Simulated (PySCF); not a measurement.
# Removing the step error of a finite difference

System: disodium (Na$_{2}$), singlet, at a GFN2-xTB geometry (such geometries of metal compounds can be far from the true shape). Level: PySCF with PBE/def2-SVPD, polarisability. Sums are taken with unrounded values, so a last digit can differ.

Second differences of the energy in a field along z gave a polarisability along z of 354.906 bohr³ at step 0.02 and 386.517 bohr³ at step 0.05 (atomic units).

**Question.** Extrapolate to zero step.

**Answer.** The leading error of a symmetric difference goes as h², so A(h) = A0 + c h². Then c = (386.517 - (354.906))/(0.05² - 0.02²) = 15100 (atomic units) and A0 = 354.906 - c × 0.02² = 348.885 bohr³. The analytic value from the same program and level is 287.783 bohr³: the smaller step missed it by 67.123, the extrapolation by 61.102. Here the extrapolation barely helps: both fields are too strong for this soft molecule. Even the smaller one changes the potential along the bond by more than the HOMO–LUMO gap, so the h² term alone doesn't describe the error. Much smaller fields are needed.
